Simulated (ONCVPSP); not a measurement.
# Pseudopotential generation for uranium: ONCV, PBEsol, scalar-relativistic.

- Element: uranium
- Generator: ONCVPSP 4.0.1
- Type: optimised norm-conserving Vanderbilt (ONCV)
- Functional: PBEsol
- Relativity: scalar-relativistic
- Frozen core: [Rn]
- Valence charge: 6
- Reference configuration: 5f3 6d1 7s1.75 7p0.25
- Partial waves: 7s: rc 3.70 bohr, ncon 3, nbas 7, qcut 1.6 1/bohr, 2 projectors, debl 2.8 Ha; 7p: rc 4.00 bohr, ncon 3, nbas 7, qcut 1.9 1/bohr, 3 projectors, debl 0.6 Ha; 6d: rc 3.10 bohr, ncon 4, nbas 7, qcut 3.1 1/bohr, 1 projector; 5f: rc 1.15 bohr, ncon 5, nbas 10, qcut 9.2 1/bohr, 2 projectors, debl 1.7 Ha
- Local potential: polynomial inside 0.95 bohr (lpopt 5, dvloc0 0 Ha)
- Core correction: Teter function, fcfact 2, rcfact 1.8

All-electron outer shells of the reference configuration (PBEsol, scalar-relativistic, ld1.x):

```
shell  level (eV)  outermost node (bohr)  outermost maximum (bohr)
   6s      -48.28                   0.78                      1.35
   6p      -23.62                   0.89                      1.61
   7s       -4.50                   1.75                      3.46
   5f       -3.72                   0.44                      1.07
   6d       -2.63                   1.07                      2.41
   7p       -1.31                   2.21                      4.91
```

What the tests gave:

```
Cutoffs needed             : 203 Ha and 310 Ha (the cutoffs (Ha) at which the residual kinetic energy of the hardest occupied pseudo-wave falls to 1 and 0.1 mHa per electron)
Ghost test                 : ghosts flagged at negative energy: s at -437.6 eV, s at -34.0 eV, p at -253.8 eV, d at -96.3 eV, f at -124092.0 eV; GHOST(+) flagged for p at 2.60 eV, s at 78.8 eV, p at 185.3 eV, p at 331.4 eV, p at 551.9 eV; a true bound ghost makes a file unfit for plane-wave use
Configuration tests        : 2 of 4 tests not solved or not reliable
rms error of d²Exc/dni dnj : 11.82 mHa without and 10.05 mHa with the model core
```

Generation and tests took about 6.7 s on one core of a shared server CPU.
